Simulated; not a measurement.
The numbers below are computed, except where a source is named.
Removal energies from the dubnium ion Db+, [Rn] 5f14 6d2 7s2, by Delta-SCF beside the eigenvalue of the level emptied. Code: a radial shooting solver on a logarithmic mesh with Libxc functionals. Model: scalar-relativistic Kohn-Sham, LDA (Slater exchange, Perdew-Wang correlation), spin-polarised, spherical densities, finite nucleus; Fermi nuclear charge, rms radius of each element as measured or else 0.836 A^(1/3) + 0.57 fm. Open shells are filled with parallel spins first.

[
 {"removed from": "6d", "final configuration": "[Rn] 5f14 6d1 7s2", "Delta-SCF (eV)": "15.817", "-eigenvalue (eV)": "11.366"},
 {"removed from": "7s", "final configuration": "[Rn] 5f14 6d2 7s1", "Delta-SCF (eV)": "16.484", "-eigenvalue (eV)": "13.131"},
 {"removed from": "5f", "final configuration": "[Rn] 5f13 6d2 7s2", "Delta-SCF (eV)": "40.265", "-eigenvalue (eV)": "32.275"},
 {"removed from": "6p", "final configuration": "[Hg] 5f14 6p5 6d2 7s2", "Delta-SCF (eV)": "51.352", "-eigenvalue (eV)": "45.457"}
]

Run times: 5 timed runs behind this took 0.35 to 0.41 s of wall time each (median 0.38 s), on one thread (processor not recorded).
